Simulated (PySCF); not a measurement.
Isomers of C6H15P, mass 118.091 u with the commonest isotopes. The calculation used PBE0/pcSseg-1 in PySCF (dipole) on a GFN2-xTB geometry, gas phase. One conformer each, none proved a minimum here; rigid rotors.

**Question.** Order these by rotational constant A, largest first.
A. `[CH3:1][CH2:2][CH2:3][PH:4][CH:5]([CH3:6])[CH3:7]` with C1–C2–C3–P4 178°, C2–C3–P4–C5 168°, C3–P4–C5–C6 -161°
B. `CP(C)C(C)(C)C`
C. `[CH3:1][CH2:2][PH:3][C:4]([CH3:5])([CH3:6])[CH3:7]` with C1–C2–P3–C4 -172°
D. `C=CP(C)(C)(C)C`
E. `C=C[PH](C)(C)CC`
F. `[CH3:1][PH:2][CH2:3][C:4]([CH3:5])([CH3:6])[CH3:7]` with C1–P2–C3–C4 -177°

**Answer.** A (4872 MHz), F (3725 MHz), C (3592 MHz), B (2645 MHz), E (2499 MHz), D (2312 MHz).

**Question.** Order these by rotational constant C, largest first.
A. `[CH3:1][CH2:2][CH2:3][PH:4][CH:5]([CH3:6])[CH3:7]` with C1–C2–C3–P4 178°, C2–C3–P4–C5 168°, C3–P4–C5–C6 -161°
B. `[CH3:1][CH2:2][PH:3][C:4]([CH3:5])([CH3:6])[CH3:7]` with C1–C2–P3–C4 -172°
C. `[CH3:1][CH2:2][PH:3][CH2:4][CH:5]([CH3:6])[CH3:7]` with C1–C2–P3–C4 166°, C2–P3–C4–C5 175°, P3–C4–C5–C6 59°
D. `[CH3:1][CH2:2][CH2:3][CH2:4][P:5]([CH3:6])[CH3:7]` with C1–C2–C3–C4 180°, C2–C3–C4–P5 -177°, C3–C4–P5–C6 -177°
E. `CP(C)(C=C)(C)C`
F. `CP(C)C(C)(C)C`
G. `[CH3:1][PH:2][CH2:3][C:4]([CH3:5])([CH3:6])[CH3:7]` with C1–P2–C3–C4 -177°
H. `C=C[PH](C)(C)CC`

**Answer.** E (1615 MHz), F (1497 MHz), H (1325 MHz), B (1158 MHz), G (1110 MHz), C (903.6 MHz), A (807.7 MHz), D (776.1 MHz).

**Question.** Order these by rotational constant B, largest first.
A. `CP(C)C(C)(C)C`
B. `C=C[PH](C)(C)CC`
C. `[CH3:1][CH2:2][CH2:3][PH:4][CH:5]([CH3:6])[CH3:7]` with C1–C2–C3–P4 178°, C2–C3–P4–C5 168°, C3–P4–C5–C6 -161°
D. `[CH3:1][PH:2][CH2:3][C:4]([CH3:5])([CH3:6])[CH3:7]` with C1–P2–C3–C4 -177°
E. `C=CP(C)(C)(C)C`
F. `[CH3:1][CH2:2][PH:3][CH2:4][CH:5]([CH3:6])[CH3:7]` with C1–C2–P3–C4 166°, C2–P3–C4–C5 175°, P3–C4–C5–C6 59°
G. `[CH3:1][CH2:2][CH2:3][CH2:4][P:5]([CH3:6])[CH3:7]` with C1–C2–C3–C4 180°, C2–C3–C4–P5 -177°, C3–C4–P5–C6 -177°
H. `[CH3:1][CH2:2][PH:3][C:4]([CH3:5])([CH3:6])[CH3:7]` with C1–C2–P3–C4 -172°

**Answer.** E (1841 MHz), A (1741 MHz), B (1513 MHz), H (1214 MHz), D (1151 MHz), F (936.4 MHz), C (880.7 MHz), G (837.8 MHz).

```csv
SMILES,point group,Ia (u·Å²),Ib (u·Å²),Ic (u·Å²),κ,μa (D),μb (D),μc (D)
CPCC(C)(C)C,–,135.68,439.09,455.49,-0.97,0.12,1.06,0.58
CCCPC(C)C,C1,103.73,573.85,625.72,-0.96,0.16,0.70,1.09
CCPCC(C)C,C1,104.02,539.69,559.29,-0.98,0.10,0.09,1.29
CCCCP(C)C,C1,105.13,603.23,651.22,-0.97,0.19,0.13,1.22
CP(C)C(C)(C)C,C1,191.04,290.30,337.68,-0.57,0.21,0.00,1.23
CCPC(C)(C)C,C1,140.70,416.43,436.49,-0.95,0.24,1.21,0.47
C=CP(C)(C)(C)C,C1,218.62,274.55,312.88,-0.35,0.28,0.05,0.11
C=C[PH](C)(C)CC,C1,202.23,333.99,381.56,-0.68,0.03,0.11,0.04
```

Timing: 8 timed runs behind this (PBE0/pcSseg-1 NMR shielding; inputs of 22 atoms) needed 33 s to 1.9 min of wall time each (median 1.7 min), on one thread of Arm Neoverse N1 or Arm Neoverse V2 (where recorded). Some hosts were shared with other jobs, which can slow a run.
